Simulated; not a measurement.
Species: At I. Configuration: [Hg] 6p5.

All-electron calculation, scalar-relativistic Kohn-Sham, r2SCAN, spin-unpolarised, spherical densities, finite nucleus; meta-GGA in the generalised Kohn-Sham scheme; Fermi nuclear charge, rms radius 5.5391 fm. Program: a radial shooting solver on a logarithmic mesh with Libxc functionals.

Energy parts (eV):
total: -622124.71
kinetic: 710290.71
electron-nucleus: -1558454.55
Hartree: 237241.52
exchange-correlation: -11202.40

Orbitals (lengths in bohr, moments of r in powers of bohr; <r^-3> diverges for s and p1/2):
orbital	occ.	eigenvalue (eV)	<r^4>	<r>	<r^-3>
1s	2	-95971.98	2.957e-07	0.01529	-
2s	2	-17431.48	0.00004199	0.06430	-
2p	6	-14827.24	0.00003574	0.05883	34190
3s	2	-4265.940	0.001493	0.1658	-
3p	6	-3524.078	0.001697	0.1684	8061
3d	10	-2799.333	0.001307	0.1529	952.0
4s	2	-1012.384	0.03176	0.3632	-
4p	6	-768.4420	0.04292	0.3880	2020
4d	10	-495.0911	0.05649	0.4062	213.6
4f	14	-196.6035	0.08113	0.4179	44.91
5s	2	-189.8127	0.6983	0.7911	-
5p	6	-119.5837	1.195	0.8961	405.1
5d	10	-40.6199	3.426	1.122	30.90
6s	2	-19.9594	29.49	1.971	-
6p	5	-6.9326	102.1	2.618	39.93

The highest occupied level is 6p at -6.933 eV. Summed over all electrons, <r^2> = 76.09 bohr^2, which gives a Langevin (diamagnetic) susceptibility term of -60.3 x 10^-6 cm^3/mol. The electron density at the nucleus is 3.805e+06 e/bohr^3 (large components only).

The run behind this needed 0.1 s of wall time on one thread (processor not recorded).
